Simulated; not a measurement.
Computed with an electronic-structure code on PBE0-D4/def2-TZVP structures; ΔE is electronic, products minus reactants. CCSD(T)/CBS is the MP2 limit (def2-TZVPP, def2-QZVPP) plus CCSD(T) − MP2 in def2-TZVPP, frozen cores. This one scheme is used for every species. DFT in def2-TZVPP. B3LYP here is the variant with VWN-RPA as its local correlation; programs differ in this. HSE06 is defined as in plane-wave codes. Each species was taken in one conformer, which may not be the lowest.

Consider the hydrogenolysis of the Si–Si bond: `C=C[SiH]([SiH3])Cl` + H₂ → `C=C[SiH2]Cl` + SiH₄.

| level | ΔE (kcal/mol) | difference from CCSD(T)/CBS |
| --- | --- | --- |
| LDA (SPW92) | -2.3 | 2.5 |
| PBE-D4 | -1.1 | 3.7 |
| BLYP-D4 | -3.3 | 1.5 |
| r2SCAN-D4 | -3.3 | 1.5 |
| B97M-V | -4.5 | 0.3 |
| PBE0-D4 | -2.7 | 2.1 |
| B3LYP-D4 | -4.6 | 0.2 |
| r2SCANh-D4 | -3.7 | 1.1 |
| HSE06-D4 | -2.7 | 2.1 |
| BHLYP-D4 | -6.4 | -1.6 |
| CAM-B3LYP-D4 | -6.6 | -1.8 |
| ωB97M-V | -6.1 | -1.3 |
| B2PLYP | -6.9 | -2.1 |
| PBE-QIDH | -5.1 | -0.3 |
| PBE | -2.9 | 1.9 |
| revPBE | -3.5 | 1.3 |
| r2SCAN | -3.8 | 1.0 |
| B3LYP | -7.6 | -2.8 |
| r2SCANh | -4.3 | 0.5 |
| r2SCAN0 | -5.0 | -0.2 |
| HSE06 | -4.4 | 0.4 |
| BHLYP | -9.4 | -4.6 |
| CAM-B3LYP | -8.4 | -3.6 |
| LC-ωPBE | -5.8 | -1.0 |
| RPA@PBE/def2-TZVPP | -6.7 | -1.9 |
| HF/def2-SVP | -14.1 | -9.3 |
| MP2/def2-SVP | -7.8 | -3.0 |
| CCSD/def2-SVP | -9.3 | -4.5 |
| CCSD(T)/def2-SVP | -8.3 | -3.5 |
| HF/def2-TZVPP | -13.0 | -8.2 |
| MP2/def2-TZVPP | -5.4 | -0.6 |
| SCS-MP2/def2-TZVPP | -7.3 | -2.5 |
| CCSD/def2-TZVPP | -7.1 | -2.3 |
| CCSD(T)/def2-TZVPP | -5.8 | -1.0 |
| HF/def2-QZVPP | -13.1 | -8.3 |
| MP2/def2-QZVPP | -4.9 | -0.1 |
| SCS-MP2/def2-QZVPP | -6.8 | -2.0 |
| HF/CBS(def2) | -13.1 | -8.3 |
| MP2/CBS(def2) | -4.5 | 0.3 |
| CCSD/CBS(def2) | -6.2 | -1.4 |
| CCSD(T)/CBS | -4.8 | 0 |

Largest T1 diagnostic among the species: 0.012.

From PBE to PBE0 (25 % exact exchange), in def2-TZVPP and without D4, ΔE moves by −1.5 kcal/mol. Leaving LDA and LC-ωPBE aside and taking each functional with its dispersion term where it has one, the values, not all of them listed here, spread over 6.5 kcal/mol, from B2PLYP to revPBE-D4. In def2-TZVPP, CCSD(T) changes the Hartree–Fock value by +7.2 kcal/mol (the triples alone add +1.4 kcal/mol) and MP2 changes it by +7.6 kcal/mol.

CCSD(T)/CBS has its own doubt, a few kJ/mol and more with outer-core shells, so smaller differences from it don't rank the levels.

Wall times of runs on species here (2 to 12 atoms): BLYP-D4/def2-TZVPP single point (4 runs), 0.1 to 2.9 s each on 2 to 4 threads; PBE0-D4/def2-TZVPP single point (4 runs), 0.05 to 4.2 s each on 2 to 4 threads; CAM-B3LYP-D4/def2-TZVPP single point (4 runs), 0.1 to 4.7 s each on 2 to 4 threads; LC-wPBE/def2-TZVPP single point, 2.9 s on 4 threads; PBE0-D4/def2-TZVP relaxation (4 runs), 0.15 to 43 s each on 2 to 4 threads; PBE0-D4/def2-TZVP vibrational analysis (4 runs), 0.15 s to 2.8 min each on 2 to 4 threads. The processor was Intel Xeon Platinum 8581C (where recorded). Some hosts were shared with other jobs. The program was a development build.
